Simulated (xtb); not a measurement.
Zn(OMe)(NH2) (CH5NOZn), SMILES [NH2][Zn][O]C. All values are semi-empirical tight-binding results from xtb (GFN2-xTB unless named), good for trends rather than for accurate numbers. Geometry: GFN2-xTB. The structure was generated by enumeration; whether it is a known compound was not checked. Other conformers were not sampled.

Optimised geometry:

Bonded distances (Å): Zn1–O2 1.738, Zn1–N7 1.836, O2–C3 1.395, C3–H4 1.096, C3–H5 1.096, C3–H6 1.096, N7–H8 1.012, N7–H9 1.010. Bond angles (°): O2–Zn1–N7 139.1, Zn1–O2–C3 140.0, O2–C3–H4 112.1, O2–C3–H5 106.9, O2–C3–H6 112.3, H4–C3–H5 108.4, H4–C3–H6 108.7, H5–C3–H6 108.3, Zn1–N7–H8 113.3, Zn1–N7–H9 118.0, H8–N7–H9 106.2.

For metal compounds this method's bond lengths and energies can be far off.

```yaml
orbital_gap: 3.12 eV
zero_point_energy: 39.4 kcal/mol
G − E(el) at 298.15 K (modified RRHO): 19.4 kcal/mol
```

Computed atomic charges and the Wiberg bond orders between heavy atoms:
charges (e) Zn1 0.31, O2 -0.41, C3 0.06, H4 0.03, H5 0.05, H6 0.03, N7 -0.41, H8 0.17, H9 0.17. Bond orders Zn1–O2 0.91, O2–C3 1.01, Zn1–N7 0.97.
